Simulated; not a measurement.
The gradient vanishes at this geometry of SnI2.

```xyz
3

Sn     0.0086     0.0095     1.1581
I      1.0906    -1.8552    -0.5722
I     -1.0991     1.8457    -0.5860
```
Charge 0, spin multiplicity 1.

**Question.** A frequency calculation with B3LYP (VWN5)/def2-TZVP with def2 ECPs, unrestricted as run follows. What does it show?

**Answer.** Minimum. Harmonic wavenumbers (cm⁻¹): 56, 181, 184. No other multiplicity that converged ends lower. At this point <S²> = 0.00. Spin–orbit coupling is left out, which matters for heavy atoms.
